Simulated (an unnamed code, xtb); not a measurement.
PBE against PBE0 for SiF2(CH3)2, multiplicity 1. Each level is taken at its own relaxed geometries (xtb for GFN2-xTB; the unnamed code for the rest; where no basis is named, def2-TZVP; DFT functionals carry a dispersion term only where D3 is named).

The structure compared is the lowest at PBE0 among those that both levels reach and that pass the checks made (modes over 15 cm⁻¹, clear bonding, no singlet with degenerate open orbitals and, where defined, T1 under 0.022 for singlets or 0.03 for open shells and <S²> within 0.1 of the pure value). Its geometry at PBE0:

```xyz
11

Si    -0.3240    -0.5612     0.0000
F     -0.7531    -1.4250     1.2717
F     -0.8576    -1.3648    -1.2717
C      1.5187    -0.4948    -0.0741
H      1.9270     0.0062     0.8070
H      1.9359    -1.5036    -0.1153
H      1.8544     0.0484    -0.9608
C     -1.1878     1.0678     0.0741
H     -0.9581     1.6719    -0.8070
H     -2.2701     0.9247     0.1153
H     -0.8852     1.6302     0.9608
```
Charge 0, spin multiplicity 1.

```tsv
quantity	GFN2-xTB	PBE	PBE0	PBE − PBE0
Cs saddle (mode on H atoms) above the C2v minimum (kcal/mol)	0.3	1.0	1.1	-0.1
mean C–H bond (Å)	1.086	1.100	1.093	+0.007
mean C–Si bond (Å)	1.885	1.857	1.845	+0.012
mean F–Si bond (Å)	1.608	1.616	1.596	+0.020
highest mode (cm⁻¹)	3052	3063	3143	-80
harmonic zero-point energy (kcal/mol)	49.43	48.60	50.03	-1.43
```

Energy differences are electronic, without zero-point terms. The ab initio and DFT runs are restricted. Only some starts were tried; other isomers or loose complexes may lie lower. Modes are matched by rank, not by symmetry. 

PBE0 is itself an approximate functional, so these are differences between two approximations. Differences are taken before rounding.
Bonds are judged by distance (1.2 times the sum of covalent radii, 1.32 for bridging hydrogen, 1.5 where pieces are held stiffly; atoms across a flat four-ring of two O, N, S or halogen bridges, and doubly bridged s-block atoms, are not joined).
